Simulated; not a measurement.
All-electron atom: U V in [Rn] 5f2.

Method: scalar-relativistic Kohn-Sham, PBE, spin-unpolarised, spherical densities, point nucleus; computed with a radial shooting solver on a logarithmic mesh with Libxc functionals.

Energy parts (hartree):
total: -27976.5058
kinetic: 32949.1927
electron-nucleus: -70739.6911
Hartree: 10284.6150
exchange-correlation: -470.6225

Orbitals (lengths in bohr, moments of r in powers of bohr; r(max) is where P^2 peaks):
orbital,occ.,eigenvalue (hartree),<r^2>,r(max),<r^4>,<r>
1s,2,-4268.416,0.0002612,0.008112,1.951e-07,0.01363
2s,2,-799.2399,0.003904,0.04826,0.00002674,0.05727
2p,6,-663.7444,0.003497,0.04127,0.00002441,0.05340
3s,2,-202.8689,0.02501,0.1366,0.0009437,0.1478
3p,6,-165.2773,0.02686,0.1395,0.001128,0.1521
3d,10,-132.7900,0.02237,0.1140,0.0008713,0.1383
4s,2,-52.76593,0.1155,0.3043,0.01909,0.3201
4p,6,-40.49304,0.1350,0.3254,0.02658,0.3449
4d,10,-28.18056,0.1474,0.3285,0.03344,0.3580
4f,14,-15.13132,0.1472,0.2855,0.03869,0.3545
5s,2,-12.82602,0.4962,0.6328,0.3447,0.6665
5p,6,-9.03270,0.6313,0.7033,0.5684,0.7503
5d,10,-5.04368,0.8776,0.7951,1.160,0.8796
6s,2,-3.09519,2.314,1.338,7.540,1.442
6p,6,-2.13703,3.332,1.579,15.88,1.728
5f,2,-1.46185,2.089,1.039,8.077,1.325

The highest occupied level is 5f at -39.779 eV. For comparison, the ionisation energy in NIST's Atomic Spectra Database is 46 eV (theoretical). In exact Kohn-Sham theory the highest level is minus the ionisation energy, but local and semilocal functionals leave it too shallow, through self-interaction and a potential that decays too fast; potentials with the right tail come closer. Summed over all electrons, <r^2> = 47.40 bohr^2, which gives a Langevin (diamagnetic) susceptibility term of -37.5 x 10^-6 cm^3/mol.

Beside tabulated values, note that spin-unpolarised runs miss the spin-polarisation part of the exchange energy of open shells, and scalar-relativistic runs lack spin-orbit coupling.

The run behind this took 0.18 s (wall time) on one thread (processor not recorded).
